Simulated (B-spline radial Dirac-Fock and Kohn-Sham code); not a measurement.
## The Co-like isoelectronic sequence (27 electrons), Z = 83 to 92

Calculated with a radial atomic solver, using Dirac-Fock ΔSCF + Breit + QED. Binding energies in eV, tabulated ground configurations ([Ar] 3d9 throughout). Electron correlation is not included.

| ion | 1s | 2s | 2p1/2 | 3s | outermost level | NIST ionisation energy |
| --- | --- | --- | --- | --- | --- | --- |
| Bi⁵⁶⁺ | 93986.3 | 19764.1 | 19102.7 | 7141.7 | 5795.6 (3d) | 5740 ± 5 |
| Po⁵⁷⁺ | 96659.8 | 20401.7 | 19727.0 | 7385.8 | 5987.8 (3d) | 5930 ± 6 |
| At⁵⁸⁺ | 99386.6 | 21053.8 | 20365.4 | 7635.1 | 6183.3 (3d) | 6122 ± 6 |
| Rn⁵⁹⁺ | 102161.7 | 21719.9 | 21018.3 | 7889.7 | 6381.9 (3d) | 6318 ± 7 |
| Fr⁶⁰⁺ | 104994.5 | 22401.6 | 21686.1 | 8149.9 | 6583.7 (3d) | 6516 ± 10 |
| Ra⁶¹⁺ | 107881.7 | 23098.6 | 22369.0 | 8415.7 | 6788.7 (3d) | 6718 ± 12 |
| Ac⁶²⁺ | 110827.9 | 23811.8 | 23067.6 | 8687.2 | 6996.9 (3d) | 6923 ± 15 |
| Th⁶³⁺ | 113825.5 | 24540.1 | 23782.0 | 8964.3 | 7208.3 (3d) | 7130 ± 19 |
| Pa⁶⁴⁺ | ? | ? | ? | ? | ? | ? |
| U⁶⁵⁺ | 120003.2 | 26047.6 | 25260.8 | 9536.7 | 7640.7 (3d) | 7550 ± 30 |

Q: Fill in the row of Pa⁶⁴⁺.

A: 1s 116889.7, 2s 25286.3, 2p1/2 24513.0, 3s 9247.7, outermost 7422.9 (3d), NIST 7341 ± 24 eV.

NIST's values are for the lowest levels; a dash marks a value that is missing or belongs to another shell. Their kind here: theoretical. Where a p, d or f shell is open in either ion the computed value averages over both j values and all terms, while the table refers to the lowest levels; that difference holds spin-orbit splitting (largest in heavy or highly charged ions), term energies where several electrons share open shells, and correlation, and it can reach 10 % or more.
